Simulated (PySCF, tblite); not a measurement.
Isomers of C6H9ClF (doublet state). Computed with GFN2-xTB (tblite): harmonic, unscaled wavenumbers at the GFN2-xTB geometry, gas phase. The method is semi-empirical: single wavenumbers can be off by several per cent or more. One conformer each. Open shells enter through the occupations alone, without spin polarisation, and single modes of such species can be off by tens of per cent.

Electronic energies: B3LYP/pcH-1 single points on the GFN2-xTB geometries (PySCF, gas phase).

| SMILES | electronic energy, lowest = 0 (kcal/mol) |
| --- | --- |
| [CH2]CC/C(=C/F)CCl | 22.4 |
| [CH2]CC/C(F)=C(/C)Cl | 18.2 |
| C=CC[C@@H]([CH]F)CCl | 22.5 |
| CC[C@@H]1[CH][C@](F)(Cl)C1 | 20.8 |
| C=C(C)[C](F)CCCl | 0.0 |

Question: How do GFN2-xTB zero-point energies change the relative energies?

Answer: 
```
                    SMILES  ZPE (kcal/mol)  of it from modes above 1550 cm⁻¹  electronic (kcal/mol)  with ZPE, lowest = 0 (kcal/mol)  lowest mode (cm⁻¹)  rings
          C=C(C)[C](F)CCCl            82.7                              39.1                    0.0                              0.0                  42      0
      [CH2]CC/C(F)=C(/C)Cl            81.7                              41.5                   18.2                             17.2                  39      0
CC[C@@H]1[CH][C@](F)(Cl)C1            83.5                              38.9                   20.8                             21.6                  47      1
        [CH2]CC/C(=C/F)CCl            82.0                              41.5                   22.4                             21.7                  30      0
      C=CC[C@@H]([CH]F)CCl            82.5                              41.4                   22.5                             22.3                  47      0
```

The zero-point energies span 1.8 kcal/mol, from `[CH2]CC/C(F)=C(/C)Cl` to `CC[C@@H]1[CH][C@](F)(Cl)C1`. The order is unchanged.

Question: And how do the electronic energies of GFN2-xTB itself compare?

Answer: `C=C(C)[C](F)CCCl` 0.0; `[CH2]CC/C(F)=C(/C)Cl` 16.3; `CC[C@@H]1[CH][C@](F)(Cl)C1` 5.5; `[CH2]CC/C(=C/F)CCl` 23.1; `C=CC[C@@H]([CH]F)CCl` 22.8 kcal/mol, lowest = 0. Against the energies above, taken from the same isomer `C=C(C)[C](F)CCCl`, the largest difference is 15.3 kcal/mol.

Question: What do entropy and thermal enthalpy add at 298.15 K and 1 bar (rigid rotor, harmonic oscillator, one conformer each)?

Answer: 
```json
{"SMILES": "C=C(C)[C](F)CCCl", "point group": "C1", "symmetry number": "1", "S (cal/(mol K))": "101.6", "H − H(0) (kcal/mol)": "6.83", "ZPE + H − H(0) − TS (kcal/mol)": "59.3"}
{"SMILES": "[CH2]CC/C(F)=C(/C)Cl", "point group": "C1", "symmetry number": "1", "S (cal/(mol K))": "103.1", "H − H(0) (kcal/mol)": "7.19", "ZPE + H − H(0) − TS (kcal/mol)": "58.2"}
{"SMILES": "CC[C@@H]1[CH][C@](F)(Cl)C1", "point group": "C1", "symmetry number": "1", "S (cal/(mol K))": "95.0", "H − H(0) (kcal/mol)": "6.27", "ZPE + H − H(0) − TS (kcal/mol)": "61.5"}
{"SMILES": "[CH2]CC/C(=C/F)CCl", "point group": "C1", "symmetry number": "1", "S (cal/(mol K))": "103.2", "H − H(0) (kcal/mol)": "6.96", "ZPE + H − H(0) − TS (kcal/mol)": "58.2"}
{"SMILES": "C=CC[C@@H]([CH]F)CCl", "point group": "C1", "symmetry number": "1", "S (cal/(mol K))": "100.8", "H − H(0) (kcal/mol)": "6.73", "ZPE + H − H(0) − TS (kcal/mol)": "59.2"}
```

S holds R ln(2S + 1) for the spin.

Wall time of the runs with 17 atoms in the input: PySCF (5 runs), 79 s to 2.1 min each. They ran on one thread of various AMD EPYC and Arm Neoverse processors. The hosts were shared, so the times are rough.
